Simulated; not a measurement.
Q: These are the eigenvalues of the occupied orbitals of an atom or ion with whole-number occupations (hartree). Calculated with a radial shooting solver on a logarithmic mesh with Libxc functionals: scalar-relativistic Kohn-Sham, r2SCAN, spin-polarised, spherical densities, finite nucleus; meta-GGA in the generalised Kohn-Sham scheme; Fermi nuclear charge, rms radius of each element as measured or else 0.836 A^(1/3) + 0.57 fm.

1s down: -3977.054
1s up: -3977.054
2s up: -768.2790
2s down: -768.2752
2p up: -651.8577
2p down: -651.8529
3s up: -221.6958
3s down: -221.4386
3p up: -188.9198
3p down: -188.6515
3d up: -159.0046
3d down: -158.8004
4s up: -82.97248
4s down: -82.61732
4p up: -71.86398
4p down: -71.53449
4d up: -60.26937
4d down: -59.93572
4f up: -48.17885
4f down: -47.78851

Which element is it, and in what charge state? The configuration may be excited. Open shells, if any, are filled with parallel spins first.

A: Z = 89, actinium, charge +33: Ac33+ in [Kr] 4d10 4f10. The list shows which subshells hold electrons but not how many an open one holds; the 1s level, -3977.1 hartree, gives Z - s = 89.2 by -(Z - s)^2/2, which with screening and relativity narrows Z to a few neighbours, and the depths of the outer levels then fix element, charge and occupations together.

Timing: the run behind this took 0.2 s on one thread (processor not recorded).
